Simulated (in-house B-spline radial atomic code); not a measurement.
Response and correlation of Mt¹⁰³⁺

Closed shell [He] 2s2 (2p1/2)2. Computed with a B-spline radial code for spherical atoms: Dirac-Hartree-Fock, relativistic RPA (time-dependent Dirac-Hartree-Fock) for the response and second-order many-body perturbation theory for correlation, no-pair Dirac-Coulomb Hamiltonian, finite nucleus.

The shells are closed in jj coupling only; the real ground state mixes other jj configurations.

Command:
```bash
python run_mb.py task.json out
```
Settings (nuclear radius in fm, box in bohr, cutoff in hartree; a minus after a letter marks j = l - 1/2):
```
basis_form          2
Z                   109
core_configuration  [He] 2s2 2p-2
rms_radius          6.01962
mass_number         277
speed_of_light      137.036
box_radius          1.095
lmax                7
intervals           53
virtual_cutoff      297025.0
```

Cost of the run: 0.5 s on 1 thread of Arm Neoverse V1, with other jobs on the host.

```tsv
multipole (bohr³, bohr⁵, bohr⁷)	uncoupled	coupled RPA
dipole	5.2986e-06	?
quadrupole	8.8546e-09	9.0405e-09
octupole	2.3885e-11	2.4069e-11
```

Q: What is the coupled dipole polarisability?

A: 5.3905e-06 atomic units, +2 % against the uncoupled value.

Q: Which subshells carry the dipole polarisability?

A: 2s1/2 83.3 %, 2p1/2 16.4 %, 1s1/2 0.4 %.

Q: What does the dipole shielding factor come to?

A: The dipole shielding factor is 0.055, against the exact N/Z = 6/109 = 0.055 of the non-relativistic theorem.

Dipole polarisability at imaginary frequency:

| u (Eh) | α(iu) (bohr³) |
| --- | --- |
| 0 | 5.391e-06 |
| 21.2 | 5.378e-06 |
| 53 | 5.314e-06 |
| 106 | 5.1e-06 |
| 159 | 4.788e-06 |
| 212 | 4.425e-06 |
| 318 | 3.692e-06 |
| 424 | 3.066e-06 |
| 530 | 2.576e-06 |
| 742 | 1.9e-06 |
| 1060 | 1.311e-06 |
| 1590 | 8.034e-07 |
| 2120 | 5.412e-07 |
| 3180 | 2.925e-07 |
| 5300 | 1.257e-07 |
| 10600 | 3.681e-08 |

Q: What dispersion coefficients follow for two such ions (the dispersion part alone)?

A: C6 = (3/π)∫α(iu)²du = 1.157e-08 hartree·bohr⁶ and C8 = 1.243e-10 hartree·bohr⁸.

Lowest J = 1 odd-parity excitations:

| energy (eV) | oscillator strength | leading channel | weight |
| --- | --- | --- | --- |
| 10467 | 0.588 | 2s1/2 → p3/2 | 1.0 |
| 28289 | 0.0266 | 2p1/2 → s1/2 | 0.999 |
| 28959 | 0.273 | 2s1/2 → p1/2 | 0.999 |
| 31500 | 0.81 | 2p1/2 → d3/2 | 0.999 |
| 31878 | 0.116 | 2s1/2 → p3/2 | 0.999 |
| 37771 | 0.00645 | 2p1/2 → s1/2 | 1.0 |
| 38335 | 0.0591 | 2s1/2 → p1/2 | 1.0 |
| 39084 | 0.199 | 2p1/2 → d3/2 | 1.0 |

Second-order correlation energy by the highest angular momentum of the excited pair (hartree): s -0.04782, p -0.1694, d -0.08018, f -0.01483, g -0.004316, h -0.001723, i -0.0008272, k -0.0004182.

Q: What is the second-order correlation energy at the partial-wave limit?

A: The listed waves sum to -0.31954 hartree; extrapolating the increments as (l + 1/2)⁻⁴ gives -0.3204 hartree, -1.45 eV per electron.
